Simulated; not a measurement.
Total energies of Au(NCMe)Me (C₃H₆AuN) from the program at PBE-D4/def2-TZVPD, gas phase (1 Eh = 27.2114 eV = 2625.5 kJ/mol). The reference geometry is relaxed at r2SCAN-D4/def2-SVP.

```csv
state,geometry,energy (Eh)
charge 0 singlet,reference,-308.32014
charge -1 doublet,reference,-308.30519
free Au atom (doublet),–,-135.74601
free N atom (quartet),–,-54.53224
free C atom (triplet),–,-37.79605
free H atom (doublet),–,-0.49962
```

In the def2 sets Au takes a core potential; there is no spin–orbit coupling.

**Question.** Work out the vertical electron affinity, to the doublet.

**Answer.** E(charge 0 singlet) − E(charge -1 doublet) = -308.32014 − (-308.30519) = -0.01495 Eh = -0.41 eV; negative, so the extra electron isn't bound.

**Question.** What is the binding energy per atom against free atoms?

**Answer.** Atoms: 1 × (-135.74601) + 1 × (-54.53224) + 3 × (-37.79605) + 6 × (-0.49962) = -306.66412 Eh. Binding: -306.66412 − (-308.32014) = 1.65602 Eh = 45.06 eV, or 4.10 eV for each of 11 atoms (no zero-point energy, no counterpoise term).

At PBE-D4/def2-TZVPD the highest occupied level of the charge -1 doublet lies above zero (up to 1.97 eV). By energy differences it is unbound by 0.41 eV (vertical, against the charge 0 singlet, at PBE-D4/def2-TZVPD) and held by the finite basis.

Of two timed runs behind this (PBE-D4/def2-TZVPD single point; inputs of 11 atoms), the shorter took 2.8 s of wall time and the longer 26 s, on 4 threads of Arm Neoverse V1. Launch command: `dft run in.yaml --threads 4 --pin off --events-out ev --progress --plain --max-ram 3916MiB`. The hosts were shared, and the program was a development build.
